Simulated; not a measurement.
Results of a calculation; reference values are marked as such.
Neutral livermorium, configuration [Rn] 5f14 6d10 7s2 7p4 (a chosen configuration; the ground configuration is not known).

Level of theory: Dirac Kohn-Sham, PBE, spin-unpolarised, spherical densities, finite nucleus; open shells fill j = l - 1/2 first; Fermi nuclear charge, rms radius 6.12 fm (estimated from 0.836 A^(1/3) + 0.57 fm) (a radial shooting solver on a logarithmic mesh with Libxc functionals).

Energy parts (hartree):
| part | energy |
|---|---|
| total | -52239.4083 |
| kinetic | 77911.8276 |
| electron-nucleus | -147743.4250 |
| Hartree | 18349.1800 |
| exchange-correlation | -756.9910 |

Orbitals (lengths in bohr, moments of r in powers of bohr; r(90%) holds 90 % of the orbital's charge):
orbital	occ.	eigenvalue (hartree)	r(90%)	<r^2>	small-component weight
1s1/2	2	-7753.343	0.0176	0.0001238	2.26e-01
2s1/2	2	-1604.049	0.0610	0.001744	5.63e-02
2p1/2	2	-1569.976	0.0509	0.001095	5.73e-02
2p3/2	4	-1080.532	0.0699	0.002242	4.19e-02
3s1/2	2	-433.6186	0.149	0.01164	1.98e-02
3p1/2	2	-415.5092	0.141	0.01005	2.00e-02
3p3/2	4	-296.4207	0.176	0.01603	1.54e-02
3d3/2	4	-266.6751	0.155	0.01168	1.53e-02
3d5/2	6	-247.3276	0.164	0.01317	1.44e-02
4s1/2	2	-126.2972	0.309	0.05236	7.80e-03
4p1/2	2	-117.0889	0.305	0.05034	7.76e-03
4p3/2	4	-82.75301	0.368	0.07410	5.99e-03
4d3/2	4	-68.16073	0.363	0.06986	5.75e-03
4d5/2	6	-62.85075	0.379	0.07646	5.41e-03
4f5/2	6	-43.75800	0.360	0.06462	5.05e-03
4f7/2	8	-42.17741	0.367	0.06749	4.90e-03
5s1/2	2	-34.10709	0.595	0.2000	3.02e-03
5p1/2	2	-29.86102	0.606	0.2053	2.92e-03
5p3/2	4	-19.77587	0.728	0.2973	2.19e-03
5d3/2	4	-13.52190	0.776	0.3298	1.95e-03
5d5/2	6	-12.13343	0.811	0.3608	1.81e-03
5f5/2	6	-4.66757	0.947	0.4654	1.38e-03
5f7/2	8	-4.35423	0.969	0.4874	1.33e-03
6s1/2	2	-6.87547	1.18	0.7943	9.58e-04
6p1/2	2	-5.25273	1.26	0.8861	8.63e-04
6p3/2	4	-2.95019	1.57	1.373	5.72e-04
6d3/2	4	-1.02756	2.00	2.117	3.76e-04
6d5/2	6	-0.82405	2.15	2.431	3.29e-04
7s1/2	2	-0.73817	2.85	4.411	1.80e-04
7p1/2	2	-0.35742	3.50	6.403	1.23e-04
7p3/2	2	-0.13166	5.27	13.89	5.29e-05

The highest occupied level is 7p3/2 at -3.583 eV. Summed over all electrons, <r^2> = 95.90 bohr^2, which gives a Langevin (diamagnetic) susceptibility term of -76 x 10^-6 cm^3/mol. The density falls to 0.001 e/bohr^3 at r = 4.84 bohr.

Run time: the calculation behind this needed 0.13 s (wall time) on one thread (processor not recorded).
